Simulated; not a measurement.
Reactions of `CO[Si](C)(O)Cl`.

Isolated molecules relaxed with PBE0-D4/def2-TZVP; ΔE leaves out vibrations. CCSD(T)/CBS is the MP2 limit (def2-TZVPP, def2-QZVPP) plus CCSD(T) − MP2 in def2-TZVPP, frozen cores. Double bonds are as drawn, so ΔE can hold a change between cis and trans. DFT in def2-TZVPP. Elements past krypton have def2 core potentials. For Ge, Sc, Sn, Y outer-core shells are correlated without core-valence functions, which leaves a few kJ/mol of doubt a bond. Scalar relativity is left out up to krypton. Each species was taken in one conformer, which may not be the lowest.

| reaction | PBE-D4 (kcal/mol) | CCSD/CBS(def2) (kcal/mol) | B2PLYP (kcal/mol) | ωB97M-V (kcal/mol) |
| --- | --- | --- | --- | --- |
| `CO[Si](C)(O)Cl` + `[CH3][Sn][F]` → `C[Si](C)(O)Cl` + `C[O][Sn][F]` | -3.3 | 0.3 | -1.2 | 0.0 |
| `CO[Si](C)(O)Cl` + `[F][Ge][SH]` → `C[S][Ge][F]` + `CO[SiH](O)Cl` | 14.9 | 16.3 | 15.2 | 16.7 |
| `CO[Si](C)(O)Cl` + `O[SiH2]S[SiH3]` → `C[SiH](O)Cl` + `CO[SiH2]S[SiH2]O` | 2.3 | 3.3 | 3.0 | 2.9 |
| `CO[Si](C)(O)Cl` + `[NH2][Sc]([OH])[O][SiH3]` → `CO[Si](O)([SiH3])Cl` + `C[O][Sc]([NH2])[OH]` | 46.0 | 55.0 | 53.5 | 54.3 |
| `CO[Si](C)(O)Cl` + `COCCC#N` → `C[Si](O)(Cl)C#N` + `COCCOC` | 30.5 | 32.6 | 31.7 | 31.9 |
| `CO[Si](C)(O)Cl` + `O=C(O)CS` → `C[Si](O)(S)Cl` + `COCC(=O)O` | 14.6 | 18.7 | 18.1 | 17.4 |
| `CO[Si](C)(O)Cl` + `OBBS` → `CO[SiH](C)Cl` + `OB(O)BS` | -7.5 | -5.4 | -6.1 | -6.0 |
| `CO[Si](C)(O)Cl` + `O/C=C/[SiH3]` → `C[Si](O)([SiH3])Cl` + `CO/C=C/O` | 44.3 | 52.2 | 51.5 | 51.8 |
| `CO[Si](C)(O)Cl` + `[NH2][Y]([NH2])[F]` → `CO[Si](C)(N)O` + `[NH2][Y]([F])[Cl]` | -19.1 | -22.3 | -21.4 | -21.6 |

Give the CCSD(T)/CBS values in the same order. (Estimate.)

The calculation gave: -0.5, 15.9, 2.8, 54.2, 32.1, 18.3, -5.8, 51.5, -21.6 kcal/mol.

Largest T1 diagnostic: 0.017, for `C[O][Sn][F]`.

Wall times of runs on species here (4 to 16 atoms): PBE-D4/def2-TZVPP single point (28 runs), 0.8 to 6.5 s each on 2 to 4 threads, plus one NVIDIA H100 GPU for 7 of the runs; PBE0-D4/def2-TZVP vibrational analysis (17 runs), 18 s to 3.6 min each on 2 to 4 threads, plus one NVIDIA H100 GPU for 3 of the runs. They ran on various AMD EPYC, Arm Neoverse and Intel Xeon processors (where recorded). Some hosts and some GPUs were shared, and the program was a development build.
